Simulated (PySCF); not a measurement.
# Ionisation energy of Rn(2+) by level of theory

Rn(2+) [Xe] 4f14 5d10 6s2 6p4 (3P) → Rn(3+) [Xe] 4f14 5d10 6s2 6p3 (4S), as a difference of total energies. Computed with PySCF 2.14 in aug-cc-pVTZ-PP with ECP60MDF (6s5p4d2f, 55 functions), with scalar relativity through the core potential. Correlated levels: valence: 5s2 5p6 5d10 frozen. The calculations carry no spin-orbit coupling.

| method | ionisation energy (eV) |
| --- | --- |
| UHF | 27.522 |
| MP2 (valence) | 28.137 |
| SCS-MP2 (valence) | 28.199 |
| CCSD (valence) | 28.262 |
| CCSD(T) (valence) | 28.282 |

Problem. How much does correlation contribute at CCSD(T) (valence)?

Solution. 28.282 − (27.522) = 0.760 eV, measured against UHF.

Spin-orbit coupling is strong in these open shells (close to jj coupling). The scalar numbers leave it out and a first-order estimate fails, so it can dominate the gap to the real levels.

Errors of the correlated levels include the incompleteness of this basis and the frozen core.

For comparison: 29.4 ± 1 eV (semi-empirical (NIST evaluation); NIST Atomic Spectra Database, ionization energies).
